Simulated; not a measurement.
Results of a calculation; reference values are marked as such.
Problem. The table gives one normalised radial function P(r) = r R(r) of Lr89+ in [Ne] 3s2 3p2 (r in bohr). Level of theory: scalar-relativistic Kohn-Sham, PBEsol, spin-polarised, spherical densities, finite nucleus; open shells are filled with parallel spins first (spin-orbit coupling, left out, can overturn this in heavy ions); Fermi nuclear charge, rms radius 5.95 fm (estimated from 0.836 A^(1/3) + 0.57 fm) (a radial shooting solver on a logarithmic mesh with Libxc functionals).

r	P
0.0006734	0.6865
0.0008291	0.7728
0.001029	0.8685
0.001277	0.9686
0.001572	1.0660
0.001952	1.1636
0.002403	1.2475
0.002982	1.3144
0.003672	1.3470
0.004557	1.3312
0.005656	1.2450
0.006963	1.0747
0.008642	0.7878
0.01064	0.3944
0.01321	-0.1304
0.01626	-0.7149
0.02018	-1.3274
0.02504	-1.8169
0.03083	-2.0123
0.03827	-1.7608
0.04712	-0.9895
0.05848	0.2922
0.072	1.7081
0.08936	2.8933
0.1109	3.3332
0.1365	2.9218
0.1695	1.9398
0.2086	0.9791
0.259	0.3394
0.3188	0.0818
0.3957	0.0112

Which n and l does it have? It may be an empty orbital.

Solution. n = 3, l = 0: the number of nodes gives n - l - 1 = 2, the rise at small r (about r^(l+1), flatter next to the nucleus through relativity) gives l, and the extent must fit the shell. The curve is that of 3s up; the table hardly tells the two spins apart. 3s up: eigenvalue -15650.8 eV, 2 radial nodes at r = 0.0126, 0.0559 bohr, <r> = 0.117 bohr, 90 % of the charge inside 0.171 bohr.

Timing: the run behind this needed 0.11 s (wall time) on one thread (processor not recorded).
